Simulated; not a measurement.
Species: sum formula LiO₄H₈, charge 1, multiplicity 1. It need not be the lowest isomer of its formula. SMILES: [Li+](<-[OH2])(<-[OH2])(<-[OH2])<-[OH2]
Geometry: optimised at B3LYP-D3(BJ)/def2-TZVP.

Quantity: vertical triplet-singlet gap (E(triplet) - E(singlet); each state is the SCF solution reached for its spin; the molecule has degenerate orbitals, so one determinant may break the symmetry), in eV. Correlated levels leave the core frozen unless marked. UHF or UKS for open shells. No spin-orbit coupling. Non-relativistic. CBS(X,Y): correlation extrapolated as X^-3; Hartree-Fock from the larger set.

| level | program | vertical triplet-singlet gap (eV) |
|---|---|---|
| HF/def2-SVPD | unnamed code | 7.40 |
| HF/def2-TZVPPD | unnamed code | 7.20 |
| HF/def2-QZVPPD | unnamed code | 7.19 |
| SVWN5/def2-TZVPD | unnamed code | 7.15 |
| PBE/def2-TZVPD | unnamed code | 7.10 |
| r2SCAN/def2-TZVPD | unnamed code | 7.78 |
| B3LYP/def2-TZVPD | unnamed code | 8.02 |
| PBE0/def2-TZVPD | unnamed code | 8.07 |
| BHLYP/def2-TZVPD | unnamed code | 8.01 |
| CAM-B3LYP/def2-TZVPD | unnamed code | 8.21 |
| wB97M-V/def2-TZVPD | unnamed code | 8.30 |
| wB97X-V/def2-TZVPD | unnamed code | 8.43 |
| B2PLYP/def2-TZVPD | unnamed code | 8.25 |
| MP2/def2-SVPD | unnamed code | 8.63 |
| RI-MP2/def2-TZVPPD | unnamed code | 8.58 |
| RI-MP2/def2-QZVPPD | unnamed code | 8.64 |
| RI-MP2/CBS(def2-TZVPPD,def2-QZVPPD) | unnamed code | 8.68 |
| SCS-MP2/def2-SVPD | unnamed code | 8.62 |
| CCSD/def2-SVPD | unnamed code | 8.38 |
| CCSD(T)/def2-SVPD | unnamed code | 8.40 |
